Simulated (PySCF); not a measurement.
**Computed structure and properties of Ra(SH)2**

System: Ra(SH)2 (singlet); start: displaced along the imaginary mode (C2). Method: PySCF 2.14.0, RKS BP86, Ra CRENBL with ECP78, S def2-SVP, H def2-SVP; non-relativistic Hamiltonian with scalar-relativistic core potentials where named; density fitting; no spin-orbit coupling.

Input of the relaxation:

```python
mol = gto.M(atom='''
Ra    -0.00106     0.00000     0.00000
S     -0.00413    -0.01551     3.03403
H      0.25000     1.30498     3.37492
S     -0.00413     0.01551    -3.03403
H      0.25000    -1.30498    -3.37492''',
    basis={'Ra': 'CRENBL', 'S': 'def2-SVP', 'H': 'def2-SVP'},
    ecp={'Ra': 'CRENBL'},
    charge=0, spin=0)
mf = dft.RKS(mol, xc='B88,P86')
mf.grids.atom_grid = (50, 194)
mf = mf.density_fit()  # fitting sets: Ra AutoAux, S def2-universal-JKFIT, H def2-universal-JKFIT
mf.conv_tol = 1e-08; mf.max_cycle = 55
mf.kernel(dm0)  # dm0: converged density of the start geometry
# quasi-Newton relaxation in Cartesian coordinates to a largest gradient under 0.00045 Eh/bohr, steps kept in the point group
```

Run from Python with OMP_NUM_THREADS=2; the lines above give its settings. Where DIIS fails, smearing, a level shift and second-order steps follow.
It took 3 min on 2 threads of Intel(R) Xeon(R) Platinum 8259CL CPU @ 2.50GHz (Skylake/Cascade Lake), with other jobs on the host, from the converged density of the start.

Course of the relaxation:

| step | energy above end (eV) | largest force component within the symmetry (eV/Å) |
| --- | --- | --- |
| 0 | 0.4382 | 0.508 |
| 1 | 0.4242 | 0.111 |
| 2 | 0.4204 | 0.058 |
| 3 | 0.4147 | 0.230 |
| 4 | 0.4087 | 0.348 |
| 5 | 0.3903 | 0.323 |
| 6 | 0.3628 | 0.385 |
| 7 | 0.3209 | 0.389 |
| 37 | 0.0032 | 0.076 |
| 38 | 0.0023 | 0.032 |
| 39 | 0.0011 | 0.030 |
| 40 | 0.0004 | 0.015 |
| 41 | -0.0001 | 0.015 |
| 42 | 0.0000 | 0.002 |
(The steps between are left out.)

Relaxed geometry (C2, nearly C2v):

```xyz
5

Ra   -1.7169    0.0000    0.0000
S    -0.0657    0.3876    2.4088
H     1.1695    0.2130    1.8562
S    -0.0657   -0.3876   -2.4088
H     1.1695   -0.2130   -1.8562
```

```csv
contact,Å
Ra1–S2 (SH),2.946
Ra1–S4 (SH),2.946
```

On the finer grid (75, 302):

The HOMO is -4.91 eV, the LUMO is -2.39 eV and the dipole about the centre of mass is 6.94 D. The set of Mulliken populations of Ra1 outside the core potential is s 2.24, p 6.16, d 0.75. The D3(BJ) dispersion energy (not in the energies) is -0.233 eV.

| atom | Mulliken (e) | Löwdin (e) | spin (e) |
| --- | --- | --- | --- |
| Ra1 | 0.85 | 0.47 | 0.00 |
| S2 | -0.50 | -0.23 | 0.00 |
| H3 | 0.08 | 0.00 | 0.00 |
| S4 | -0.50 | -0.23 | 0.00 |
| H5 | 0.08 | 0.00 | 0.00 |

On the grid (50, 194), as all that follows. Harmonic modes: a minimum within the noise of the softest modes; lowest 56 cm⁻¹ (negative: unstable), highest 2599 cm⁻¹, zero-point energy 0.409 eV.

Taking off one SH (charge -1, singlet; the rest: singlet) in vacuum, both parts rigid, costs 7.20 eV; the small basis without counterpoise inflates it. Most of it is the attraction of opposite charges; other ways to part are cheaper, and one spin state was tried for the rest.

Rigid scan of SH along the line from its metal:

(distance to S2 (Å), energy (eV)): (2.65, 0.396), (2.75, 0.158), (2.85, 0.035), (2.95, 0.000), (3.05, 0.028), (3.15, 0.099), (3.35, 0.326), (3.65, 0.750), (4.05, 1.314), (4.55, 1.900)

One start shape was tried, so this needn't be the lowest isomer.
